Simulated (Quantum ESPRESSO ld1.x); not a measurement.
Np LXIX, configuration [Ar] 3d7. Calculated with ld1.x of Quantum ESPRESSO 7.5: Dirac Kohn-Sham, LDA (Slater exchange, Perdew-Zunger correlation), spin-unpolarised, spherical densities, point nucleus; open shells are shared between the two j in proportion to 2j + 1.

Unscreened Slater integrals over Kohn-Sham orbitals (cm^-1). Large and small components are both included. Empty in this configuration: 4p1/2, 4p3/2, 4s1/2.

F0(4p3/2,4p3/2): 682840
F2(4p3/2,4p3/2): 348420
F0(4p3/2,4p1/2): 709690
G2(4p3/2,4p1/2): 341060
F0(4p3/2,4s1/2): 701540
G1(4p3/2,4s1/2): 457630
F0(4p3/2,3d5/2): 862050
F2(4p3/2,3d5/2): 259570
G1(4p3/2,3d5/2): 82212
G3(4p3/2,3d5/2): 84655
F0(4p3/2,3d3/2): 869000
F2(4p3/2,3d3/2): 253740
G1(4p3/2,3d3/2): 82050
G3(4p3/2,3d3/2): 82608
F0(4p1/2,4p1/2): 742240
F0(4p1/2,4s1/2): 732030
G1(4p1/2,4s1/2): 476760
F0(4p1/2,3d5/2): 920550
G3(4p1/2,3d5/2): 95942
F0(4p1/2,3d3/2): 928520
G1(4p1/2,3d3/2): 93940
F0(4s1/2,4s1/2): 723200
F0(4s1/2,3d5/2): 898510
G2(4s1/2,3d5/2): 90030
F0(4s1/2,3d3/2): 905570
G2(4s1/2,3d3/2): 88381
F0(3d5/2,3d5/2): 1511100
F2(3d5/2,3d5/2): 781510
F4(3d5/2,3d5/2): 505640
F0(3d5/2,3d3/2): 1539200
F2(3d5/2,3d3/2): 789560
G2(3d5/2,3d3/2): 764240
G4(3d5/2,3d3/2): 494070
F0(3d3/2,3d3/2): 1569600
F2(3d3/2,3d3/2): 800410

The calculation behind this took 1 s (wall time) on one thread (processor not recorded).
